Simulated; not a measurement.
A set of 12 reactions (substitution), with CCSD(T)/CBS values in kJ/mol:

| reaction | ΔE |
| --- | --- |
| `O=CCOCO` + `BS` → `BSCO` + `O=CCO` | -12.5 |
| `C[SiH](S)CCl` + `OCS` → `CSCO` + `S[SiH2]CCl` | 38.2 |
| `FCC=C(F)F` + H–F → `FC=C(F)F` + `CF` | 94.5 |
| `C=CCC#N` + `BN` → `BNC=C` + `CC#N` | 2.3 |
| `NC(F)[SeH]` + H₂S → `FC(S)[SeH]` + NH₃ | 5.1 |
| `CC(C)[Si]N` + `[OH][Cd][OH]` → `CC(C)[O][Cd][OH]` + `N[SiH]` | 58.4 |
| `COBCS` + `N=CBO` → `OB/C=N/CS` + `BOC` | 67.9 |
| `NCCS` + `OCS` → `NCSCO` + CH₃SH | -6.3 |
| `C[N](C)[InH2]` + `O=C[SiH](O)O` → `CO[SiH](O)C=O` + `C[NH][InH2]` | 31.4 |
| `C[S][Mg][S]C` + `[Cl][SnH2][SeH]` → `C[Se][SnH2][Cl]` + `C[S][Mg][SH]` | -28.1 |
| `C[NH][GaH][CH2]F` + `[CH3][Y]([OH])[F]` → `C[O][Y]([CH3])[F]` + `[NH2][GaH][CH2]F` | 16.3 |
| `C=CCCCCC` + `[AlH2][SH]` → `CCC[S][AlH2]` + `C=CCC` | 12.3 |

Gas-phase electronic energies from the program, PBE0-D4/def2-TZVP geometries. CCSD(T)/CBS adds triple-zeta CCSD(T) − MP2 to the extrapolated MP2 energy (def2 sets, frozen cores). This one scheme is used for every species. DFT in def2-TZVPP. B3LYP here is the variant with VWN-RPA as its local correlation; programs differ in this. def2 core potentials past Kr. For Cd, Ga, In, Mg, Se, Sn, Y outer-core shells are correlated without core-valence functions, which leaves a few kJ/mol of doubt a bond. Scalar relativity is left out up to krypton. Each species was taken in one conformer, which may not be the lowest.

Problem. Give the mean, mean absolute and largest difference (level minus CCSD(T)/CBS, kJ/mol) for: PBE-D4, r2SCAN-D4, PBE0-D4, B3LYP-D4, B2PLYP, PBE, B3LYP, HF/def2-TZVPP, MP2/def2-TZVPP, SCS-MP2/def2-TZVPP, CCSD/def2-TZVPP, HF/def2-QZVPP, SCS-MP2/def2-QZVPP, HF/CBS(def2). (Best estimate.)

Solution. Computed: 
```tsv
level	mean	mean absolute	largest
PBE-D4	-4.4	5.4	-13.0
r2SCAN-D4	-3.3	4.8	-11.5
PBE0-D4	-2.2	3.7	-8.5
B3LYP-D4	-4.2	5.9	-15.7
B2PLYP	-3.6	5.4	-11.3
PBE	-5.7	7.4	-16.5
B3LYP	-6.2	9.0	-21.2
HF/def2-TZVPP	-5.0	12.3	-23.3
MP2/def2-TZVPP	1.2	2.3	7.6
SCS-MP2/def2-TZVPP	-0.9	2.7	6.5
CCSD/def2-TZVPP	0.2	4.2	9.5
HF/def2-QZVPP	-5.2	12.3	-22.1
SCS-MP2/def2-QZVPP	-1.0	1.4	-5.6
HF/CBS(def2)	-5.3	12.4	-22.2
```

The largest T1 diagnostic in the set is 0.017, for `[OH][Cd][OH]` (customary mark 0.02).

CCSD(T)/CBS is a level of theory with its own doubt, and the functionals carry their triple-zeta basis error, so these figures describe this set and don't rank the functionals.

Wall-clock times of runs on species here (2 to 21 atoms): PBE-D4/def2-TZVPP single point (47 runs), 0.2 to 11 s each on 2 to 4 threads, plus one NVIDIA H100 GPU for 2 of the runs; B3LYP-D4/def2-TZVPP single point (47 runs), 0.25 to 13 s each on 2 to 4 threads, plus one NVIDIA H100 GPU for 2 of the runs; MP2/def2-QZVPP single point (35 runs), 1.9 to 51 s each on 2 to 4 threads, plus one NVIDIA H100 GPU for 2 of the runs; PBE0-D4/def2-TZVP vibrational analysis (36 runs), 1.2 s to 5.5 min each on 2 to 4 threads, plus one NVIDIA H100 GPU for one of the runs. They ran on various AMD EPYC, Arm Neoverse and Intel Xeon processors (where recorded). Some hosts and some GPUs were shared, so the times are rough. The program was a development build.
